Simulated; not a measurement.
Relaxation path of LiO4 (start arrangement: zigzag chain, atoms in the order O-O-O-Li-O). Level of theory: B3LYP (VWN5)-D3(BJ)/def2-TZVP, unrestricted as run.

```xyz
5

O     -0.3200     0.0000    -2.7840
O      0.4800     0.0000    -1.3920
O     -0.3200     0.0000     0.0000
Li     0.4800     0.0000     1.3920
O     -0.3200     0.0000     2.7840
```
Charge 0, spin multiplicity 2.

Energy above the end point at the optimiser's evaluations (trial steps that it rejected included):

(evaluation, kcal/mol): (1, 61.67); (2, 25.96); (3, 5.10); (4, 2.29); (5, 1.26); (6, 1.10); (7, 0.82); (8, 0.61); (9, 0.13); (10, 0.11); (11, 0.07); (12, 0.02); (13, 0.01); (14, 0.04); (15, 0.00); (16, 0.00); (17, 0.00)

Distances along the way (Å):

| evaluation | O1–O2 | O2–O3 |
|---|---|---|
| 1 | 1.61 | 1.61 |
| 4 | 1.30 | 1.36 |
| 7 | 1.26 | 1.34 |
| 10 | 1.26 | 1.34 |
| 13 | 1.26 | 1.35 |
| 17 | 1.26 | 1.35 |

Outcome: the atoms rearrange to a network that is a bent chain O–O–O–Li–O; minimum (Cs). <S²> is 1.33 against 0.75 for a pure state, so the energy is that of a mixture of spin states. The multiplicity was held at 2; other spin states were not compared, and one may lie lower. Another start of this set ends 62.8 kcal/mol lower at this level (planar, 6 bonds (1 Li with 4 neighbours, 4 O with 2 neighbours); C2v).
